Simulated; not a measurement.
The ruthenium ion Ru+, configuration [Ar] 3d10 4p6 4d9 (not the ground configuration). Method: scalar-relativistic Kohn-Sham, PBE, spin-polarised, spherical densities, finite nucleus; open shells are filled with parallel spins first (spin-orbit coupling, left out, can overturn this in heavy ions); Fermi nuclear charge, rms radius 4.4809 fm; computed with a radial shooting solver on a logarithmic mesh with Libxc functionals.

Normalised radial functions P(r) = r R(r), r in bohr:

r	4d down
0.002561	0.0000
0.003361	0.0000
0.004377	0.0001
0.005745	0.0001
0.00754	0.0003
0.009818	0.0006
0.01289	0.0013
0.01692	0.0027
0.02203	0.0054
0.02891	0.0111
0.03765	0.0214
0.04941	0.0410
0.06486	0.0749
0.08446	0.1274
0.1109	0.2046
0.1455	0.2991
0.1895	0.3841
0.2487	0.4200
0.3264	0.3474
0.4251	0.1400
0.5579	-0.1912
0.7323	-0.5466
0.9536	-0.7908
1.252	-0.8486
1.643	-0.7271
2.139	-0.5242
2.808	-0.3134
3.686	-0.1527
4.799	-0.0589

4d down: eigenvalue -14.096 eV, 1 radial node at r = 0.481 bohr, <r> = 1.55 bohr, 90 % of the charge inside 2.49 bohr.

Cost: the run behind this took 0.16 s of wall time on one thread (processor not recorded).
